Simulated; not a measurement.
Input (BHLYP/def2-TZVPD):

Input:
```yaml
crystal:
  periodic: [false, false, false]
  atoms:
    - {symbol: C, position_ang: [-1.30140524, -1.18480293, 0.04320733]}
    - {symbol: I, position_ang: [0.21068024, 0.19180387, -0.00699469]}
    - {symbol: H, position_ang: [-1.68009966, -1.49242257, 1.00329335]}
    - {symbol: H, position_ang: [-1.67752164, -1.56436514, -0.89181858]}
basis:
  gaussian:
    orbitals: def2-TZVPD
hamiltonian:
  xc: {name: BHLYP}
total_charge: 1
```

Output:

```
WARN dft: RAYON_NUM_THREADS=1 ignored (pool sized by the plan → 1); use --threads N
Functional definition: BHLYP
integrals: 0.03 GiB planned
825 factors; their error is unknown
mean field: 0.34 GiB planned
mean field evaluation 1: about -9149.3965 eV, gradient 5.9e1 eV
mean field evaluation 2: about -9140.6620 eV, gradient 7.9e1 eV
mean field evaluation 4: about -9158.1562 eV, gradient 3.3e0 eV
mean field evaluation 8: about -9158.1891 eV, gradient 1.2e-1 eV
mean field evaluation 16: about -9158.6679 eV, gradient 5.6e-4 eV
mean field -9158.66793270 eV, -336.5748385585 hartree, gradient 1.5e-5 eV, S^2 0.000000; 0 other end points of the search recorded, 0 dependent functions left out
reference -9158.66805591 eV, -336.5748430864 hartree; 16, 16 occupied and 98, 98 virtual orbitals, 825 factors
Total energy: -9158.66805591 eV, -336.5748430864 hartree
```
